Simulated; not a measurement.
`C[SiH2]B(F)Cl` + `[SiH3][Te]CCl` → `C[SiH2][Te][SiH3]` + `FB(Cl)CCl`  (redistribution)

Gas-phase electronic energies from the program, PBE0-D4/def2-TZVP geometries. CBS: MP2 limit from def2 TZ/QZ plus the TZ coupled-cluster correction, frozen cores. Functionals use def2-TZVPP. def2 core potentials past Kr. For Te outer-core shells are correlated without core-valence functions, which leaves a few kJ/mol of doubt a bond. One conformer a species, not always the lowest.

```json
{"level": "r2SCAN-D4", "ΔE (kcal/mol)": "-32.7"}
{"level": "r2SCAN", "ΔE (kcal/mol)": "-32.5"}
{"level": "MP2/def2-TZVPP", "ΔE (kcal/mol)": "-33.9"}
{"level": "CCSD/CBS(def2)", "ΔE (kcal/mol)": "-32.2"}
```

Question: What does CCSD(T)/CBS give? (An estimate is asked.)

Answer: Computed: -31.8 kcal/mol. The listed levels differ from it by -0.9, -0.7, -2.1, -0.4 kcal/mol.

Largest T1 diagnostic among the species: 0.013.

In def2-TZVPP, CCSD(T) changes the Hartree–Fock value by +2.8 kcal/mol (the triples alone add +0.4 kcal/mol) and MP2 changes it by +0.7 kcal/mol. From PBE to PBE0 (25 % exact exchange), in def2-TZVPP and without D4, ΔE moves by −2.4 kcal/mol.

CCSD(T)/CBS has its own doubt, a few kJ/mol and more with outer-core shells, so smaller differences from it don't rank the levels.

Wall times of runs on species here (7 to 12 atoms): PBE0-D4/def2-TZVPP single point (4 runs), 2.8 to 8.1 s each; CCSD(T)/def2-TZVPP single point (4 runs), 2.1 to 4.1 min each. They ran on 2 to 4 threads of Arm Neoverse V1 (where recorded). Some hosts were shared with other jobs. The program was a development build.
